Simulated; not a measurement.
Final energies of [PbI]+ ([I][Pb+]) in kcal/mol relative to the state "singlet", each level at its own relaxed geometry (unnamed code in def2-TZVP with def2 ECPs; correlated levels with the program's default frozen cores; open shells unrestricted; singlets unrestricted at r2SCANh, unrestricted at CAM-B3LYP, restricted at MP2, restricted at CCSD(T)). An optimiser finds the nearest stationary point, so a lower structure may exist.

The multiplicity alone is fixed; the levels may sit in different spatial states of the open shells.

CCSD(T) started from a stationary point reached with r2SCANh/def2-TZVP with def2 ECPs; MP2 started from a stationary point reached with r2SCANh/def2-TZVP with def2 ECPs, and so inherits that basin.

The structure taken as zero, at frozen-core CCSD(T)/def2-TZVP with def2 ECPs:

```xyz
2

Pb    -0.8639    -0.6999    -0.7480
I      0.8639     0.6999     0.7480
```
Charge +1, spin multiplicity 1.

```
state          ends at CCSD(T) as  r2SCANh  CAM-B3LYP   MP2  CCSD(T)
-------  ------------------------  -------  ---------  ----  -------
triplet  bonds of the start (C∞v)     55.4       52.7  58.7      [?]
singlet  bonds of the start (C∞v)      0.0        0.0   0.0      0.0
```

Question: Estimate the withheld CCSD(T) energies.

Answer: 
- triplet, CCSD(T): 55.2

Frozen orbitals beyond the core potentials: 8. Spin–orbit coupling is left out, which matters for heavy atoms.
